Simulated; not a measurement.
Values are calculated unless marked as measured or tabulated.
All-electron atom: At29+ in [Kr] 4d10 4f10.

Level of theory: Dirac Kohn-Sham, PBE, spin-unpolarised, spherical densities, finite nucleus; open shells fill j = l - 1/2 first; Fermi nuclear charge, rms radius 5.5391 fm (a radial shooting solver on a logarithmic mesh with Libxc functionals).

Energy parts (eV):
total: -612812.71
kinetic: 724017.99
electron-nucleus: -1506967.80
Hartree: 180476.31
exchange-correlation: -10339.20

Orbitals (lengths in bohr, moments of r in powers of bohr; <r^-3> diverges for s and p1/2):
orbital,occ.,eigenvalue (eV),<r^-3>,<r>,<1/r>,<r^2>
1s1/2,2,-96595.27,-,0.01529,107.1,0.0003254
2s1/2,2,-18243.66,-,0.06358,26.68,0.004854
2p1/2,2,-17590.18,-,0.05195,26.64,0.003393
2p3/2,4,-14988.95,26590,0.06124,20.81,0.004568
3s1/2,2,-5127.335,-,0.1650,9.788,0.03129
3p1/2,2,-4829.883,-,0.1556,9.701,0.02831
3p3/2,4,-4240.976,6406,0.1723,8.172,0.03450
3d3/2,4,-3754.615,1130,0.1493,8.070,0.02614
3d5/2,6,-3630.562,906.9,0.1543,7.739,0.02781
4s1/2,2,-1848.715,-,0.3555,4.271,0.1426
4p1/2,2,-1717.088,-,0.3542,4.173,0.1426
4p3/2,4,-1560.680,1728,0.3853,3.656,0.1683
4d3/2,4,-1346.543,286.7,0.3813,3.494,0.1669
4d5/2,6,-1316.125,226.1,0.3904,3.383,0.1747
4f5/2,6,-1039.847,55.64,0.3740,3.145,0.1616
4f7/2,4,-1031.880,52.82,0.3781,3.105,0.1650
5s1/2,0,-908.0799,-,0.6759,2.146,0.5087
5p1/2,0,-851.7874,-,0.6898,2.079,0.5317
5p3/2,0,-800.3709,584.1,0.7338,1.899,0.6013

The highest occupied level is 4f7/2 at -1031.9 eV. For comparison, the ionisation energy in NIST's Atomic Spectra Database is 1050 eV (theoretical). In exact Kohn-Sham theory the highest level is minus the ionisation energy, but local and semilocal functionals leave it too shallow, through self-interaction and a potential that decays too fast; potentials with the right tail come closer. The density falls to 0.001 e/bohr^3 at r = 1.20 bohr. Summed over all electrons, <r^2> = 5.153 bohr^2, which gives a Langevin (diamagnetic) susceptibility term of -4.08 x 10^-6 cm^3/mol.

Beside tabulated values, note that spin-unpolarised runs miss the spin-polarisation part of the exchange energy of open shells.

Time and hardware: the calculation behind this took 0.12 s (wall time) on one thread (processor not recorded).
